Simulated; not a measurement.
Results of a calculation; reference values are marked as such.
Bh, configuration [Rn] 5f14 6d3 7s2 7p2 (not the ground configuration).

Code: a radial shooting solver on a logarithmic mesh with Libxc functionals. Model: Dirac Kohn-Sham, PBEsol, spin-unpolarised, spherical densities, finite nucleus; open shells are shared between the two j in proportion to 2j + 1; Fermi nuclear charge, rms radius 5.97 fm (estimated from 0.836 A^(1/3) + 0.57 fm).

Energy parts (hartree):
| part | energy |
|---|---|
| total | -41782.8129 |
| kinetic | 56840.1034 |
| electron-nucleus | -113109.2643 |
| Hartree | 15117.1169 |
| exchange-correlation | -630.7688 |

Orbitals (lengths in bohr, moments of r in powers of bohr):
orbital	occ.	eigenvalue (hartree)	<r>	small-component weight
1s1/2	2	-6218.062	0.01070	1.83e-01
2s1/2	2	-1235.885	0.04395	4.47e-02
2p1/2	2	-1201.442	0.03455	4.52e-02
2p3/2	4	-893.2610	0.04706	3.52e-02
3s1/2	2	-326.7290	0.1157	1.56e-02
3p1/2	2	-310.1488	0.1074	1.57e-02
3p3/2	4	-236.4290	0.1297	1.27e-02
3d3/2	4	-210.3866	0.1108	1.26e-02
3d5/2	6	-197.0746	0.1171	1.20e-02
4s1/2	2	-90.78393	0.2488	6.00e-03
4p1/2	2	-82.81506	0.2446	5.92e-03
4p3/2	4	-62.20534	0.2860	4.78e-03
4d3/2	4	-49.72573	0.2781	4.56e-03
4d5/2	6	-46.24027	0.2894	4.31e-03
4f5/2	6	-29.81109	0.2696	3.97e-03
4f7/2	8	-28.80625	0.2749	3.86e-03
5s1/2	2	-22.43016	0.4972	2.20e-03
5p1/2	2	-18.97240	0.5078	2.09e-03
5p3/2	4	-13.29586	0.5920	1.64e-03
5d3/2	4	-8.24863	0.6345	1.40e-03
5d5/2	6	-7.42669	0.6614	1.31e-03
5f5/2	6	-1.64502	0.8200	8.58e-04
5f7/2	8	-1.49450	0.8418	8.20e-04
6s1/2	2	-3.80734	1.054	5.90e-04
6p1/2	2	-2.66152	1.142	5.01e-04
6p3/2	4	-1.62904	1.388	3.40e-04
6d3/2	1.2	-0.38915	1.930	1.72e-04
6d5/2	1.8	-0.31631	2.072	1.49e-04
7s1/2	2	-0.39776	2.687	8.95e-05
7p1/2	0.666667	-0.18109	3.354	5.52e-05
7p3/2	1.33333	-0.09441	4.355	3.19e-05

The highest occupied level is 7p3/2 at -2.569 eV. The density falls to 0.001 e/bohr^3 at r = 5.21 bohr. The electron density at the nucleus is 2.241e+07 e/bohr^3.

Run time: the run behind this took 0.24 s on one thread (processor not recorded).
